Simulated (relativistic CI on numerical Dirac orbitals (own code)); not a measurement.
**What each ingredient does to the levels of Sg⁶¹⁺**

Base calculation: Dirac-Coulomb-Breit CI, KLI orbitals optimised for each configuration, model QED (radiative potential, 1s self-energy scaled to tabulated hydrogen-like ionisation energies), unscaled Slater integrals.

CI space (outside the closed core [Ar] 3d10): 4s2 4p6 4d9, 4s2 4p6 4d8 4f, 4s2 4p5 4d10, 4s2 4p5 4d9 4f, 4s 4p6 4d10, 4s 4p6 4d9 4f, 4s2 4p6 4d8 5s, 4s2 4p6 4d7 4f 5s, 4s2 4p6 4d8 5p, 4s2 4p6 4d8 5d, 4s2 4p5 4d9 5s, 4s2 4p6 4d7 5s2, 4s2 4p6 4d6 4f 5s2, 4s2 4p5 4d7 4f 5s2, 4s 4p6 4d7 4f 5s2. Double excitations out of closed p, d and f shells are left out; levels of such configurations are missing from the list, as are those of other unlisted configurations, and high levels can miss mixing partners.

Variants: (1) P86 correlation estimate; (2) QED terms removed; (3) one mean potential for all configurations. Shifts of the energy above 4s2 4p6 4d9 2D_5/2, in eV, for the lowest level and the first level of each name with at least 55 % of one term (blank where a level changes its place among those of its configuration and J or its character, or is not in the variant):

```csv
Level,Base,Δ(1),Δ(2),Δ(3)
4s2 4p6 4d9 2D_5/2,0.000,0.000,0.000,0.000
4s2 4p6 4d9 2D_3/2,114.563,-0.002,-0.218,+0.002
4s2 4p6 4d8 4f 4I°_15/2,384.577,+2.513,+0.168,-0.309
4s2 4p6 4d8 4f 4H°_13/2,388.558,+2.513,+0.167,-0.307
4s2 4p5 4d10 2P°_3/2,432.551,+1.133,+0.720,-0.294
4s2 4p6 4d8 4f 4F°_3/2,457.275,+2.501,+0.068,-0.313
4s2 4p6 4d8 4f 4I°_11/2,465.007,+2.513,+0.064,-0.313
4s2 4p6 4d8 4f 2K°_13/2,468.833,+2.513,+0.063,-0.313
4s2 4p6 4d8 4f 2I°_11/2,483.326,+2.513,+0.063,-0.308
4s2 4p6 4d8 4f 4I°_13/2,499.084,+2.513,-0.049,-0.321
4s2 4p6 4d8 4f 2K°_15/2,503.298,+2.513,-0.049,-0.321
```

At this charge energies of transitions that change n are usually good to better than 1 %, and those within a shell (Δn = 0) to a few per cent.

Ionisation energy from the two ground configurations alone: base 4178.21 eV; P86 correlation estimate 4180.64 eV. The NIST ASD value (theoretical) is 4178 eV.

LS names give the leading component of a level, which can be under half, so a name can repeat, a term be missing and a line seem to break the LS rules.

Cost: 4 timed runs behind this took 1.8 to 2.4 s of wall time each, on one thread of Intel Xeon Platinum 8375C (Ice Lake). The hosts were shared, so the times are rough.
